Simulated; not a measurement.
`C[SiH](F)[SiH2]N` + HCl → `C[SiH](F)[SiH2]Cl` + NH₃ at 298.15 K and 1 bar (ligand exchange at the Si–N bond).

Calculated with an electronic-structure code (gas phase, PBE0-D4/def2-TZVP geometries, no zero-point term in ΔE). CCSD(T)/CBS is the MP2 limit (def2-TZVPP, def2-QZVPP) plus CCSD(T) − MP2 in def2-TZVPP, frozen cores. This one scheme is used for every species. Each species was taken in one conformer, which may not be the lowest.

```
            species  CCSD(T)/CBS energy (Eh)  H − E (kJ/mol)  S (J/(mol·K))
 `C[SiH](F)[SiH2]N`               -775.61955           267.0          386.4
                HCl               -460.38127            26.6          186.8
`C[SiH](F)[SiH2]Cl`              -1179.51385           201.5          383.7
                NH₃                -56.50880           100.5          192.4
```

H − E and S are ideal-gas, rigid-rotor, harmonic terms from PBE0-D4/def2-TZVP, for one conformer and one mirror image of each species. 1 Eh = 2625.50 kJ/mol, R = 8.31446 J/(mol·K).

**Question.** By hand: ΔE, ΔH, ΔS and ΔG.

**Answer.** ΔE = (-1179.51385) + (-56.50880) − (-775.61955) − (-460.38127) = -0.02183 Eh = -57.3 kJ/mol. Δ(H − E) = 201.5 + 100.5 − 267.0 − 26.6 = 8.4, so ΔH = -48.9 kJ/mol. ΔS = 383.7 + 192.4 − 386.4 − 186.8 = 2.9 J/(mol·K). ΔG = -48.9 − 298.15 × (2.9)/1000 = -49.8 kJ/mol.

**Question.** By hand: the equilibrium constant, and the temperature at which ΔG would vanish if ΔH and ΔS stayed fixed.

**Answer.** log₁₀ K = −ΔG/(RT ln 10) = 8.7. ΔH and −TΔS have one sign here, so there is no such temperature.

The number of gas molecules stays the same, so ΔS is small and ΔH decides. A doubt of 5 kJ/mol in ΔE shifts log₁₀ K by 0.9 here. Other conformers and mirror images would add mixing entropy, several J/(mol·K) or more a flexible species. Modes under 60 cm⁻¹, often nearly free rotors, make the harmonic entropy too high. These are equilibria of isolated gas molecules and say nothing of rates. Largest T1 diagnostic: 0.011 (customary marks: 0.02 for closed shells, 0.045 for open ones).

ΔS is within the doubt of such terms, so its sign, and with it that verdict, could turn.

Wall-clock times of runs on species here (2 to 13 atoms): PBE0-D4/def2-TZVPP single point (4 runs), 0.2 to 3.8 s each on 2 to 4 threads; CCSD(T)/def2-QZVPP single point (2 runs), 0.95 to 10 s each on 2 threads; PBE0-D4/def2-TZVP relaxation (4 runs), 0.65 to 53 s each on 2 to 4 threads; MP2/def2-QZVPP single point (2 runs), 18 to 28 s each on 4 threads; CCSD(T)/def2-TZVPP single point (4 runs), 0.25 s to 4.4 min each on 2 to 4 threads; PBE0-D4/def2-TZVP vibrational analysis (4 runs), 1.5 s to 3.1 min each on 2 to 4 threads. They ran on various AMD EPYC, Arm Neoverse and Intel Xeon processors (where recorded). Some hosts were shared, so the times are rough. The program was a development build.
